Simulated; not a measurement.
Minus the highest occupied eigenvalue as an estimate of the ionisation energy, Au60+ to Au78+. The LB94 potential has the -1/r tail that LDA and GGA lack but no energy functional. Method: Dirac Kohn-Sham, LB94 model potential, spin-unpolarised, spherical densities, finite nucleus; open shells fill j = l - 1/2 first; Fermi nuclear charge, rms radius 5.4371 fm; computed with a radial shooting solver on a logarithmic mesh with Libxc functionals.

| species | configuration | HOMO | -e(HOMO) (eV) | <r> (bohr) | IE, NIST (eV) | kind |
|---|---|---|---|---|---|---|
| Au60+ | [Ar] 3d1 | 3d3/2 | 6288.4 | 0.150 | 6305 | theory |
| Au61+ | [Ar] | 3p3/2 | 6721.4 | 0.174 | 6724 | theory |
| Au62+ | [Ne] 3s2 3p5 | 3p3/2 | 6856.9 | 0.173 | 6854 | theory |
| Au63+ | [Ne] 3s2 3p4 | 3p3/2 | 6993.4 | 0.172 | 6997 | theory |
| Au64+ | [Ne] 3s2 3p3 | 3p3/2 | 7130.7 | 0.172 | 7130 | theory |
| Au65+ | [Ne] 3s2 3p2 | 3p1/2 | 7777.2 | 0.158 | 7760 | theory |
| Au66+ | [Ne] 3s2 3p1 | 3p1/2 | 7926.5 | 0.157 | 7910 | theory |
| Au67+ | [Ne] 3s2 | 3s1/2 | 8244.7 | 0.168 | 8210 | theory |
| Au68+ | [Ne] 3s1 | 3s1/2 | 8385.6 | 0.167 | 8360 | theory |
| Au69+ | [Ne] | 2p3/2 | 18016.0 | 0.0652 | 18040 | theory |
| Au70+ | [He] 2s2 2p5 | 2p3/2 | 18379.4 | 0.0648 | 18400 | theory |
| Au71+ | [He] 2s2 2p4 | 2p3/2 | 18745.0 | 0.0644 | 18790 | theory |
| Au72+ | [He] 2s2 2p3 | 2p3/2 | 19112.6 | 0.0641 | 19150 | theory |
| Au73+ | [He] 2s2 2p2 | 2p1/2 | 21492 | 0.0557 | 21470 | theory |
| Au74+ | [He] 2s2 2p1 | 2p1/2 | 21914 | 0.0553 | 21920 | theory |
| Au75+ | [He] 2s2 | 2s1/2 | 22542 | 0.0676 | 22500 | theory |
| Au76+ | [He] 2s1 | 2s1/2 | 22883 | 0.0673 | 22868.1 | theory |
| Au77+ | [He] | 1s1/2 | 91687 | 0.0168 | 91515.8 | theory |
| Au78+ | 1s1 | 1s1/2 | 93043 | 0.0167 | 93254.6 | theory |

Reference values: NIST Atomic Spectra Database (exp. = measured, semi-emp. = semi-empirical, theory = theoretical value adopted there). Spin polarisation and multiplet splitting are left out.

Beside tabulated values, note that spin-unpolarised runs miss the spin-polarisation part of the exchange energy of open shells.

Time and hardware: 19 timed runs behind this took 0.02 to 0.09 s of wall time each (median 0.06 s), on one thread (processor not recorded).
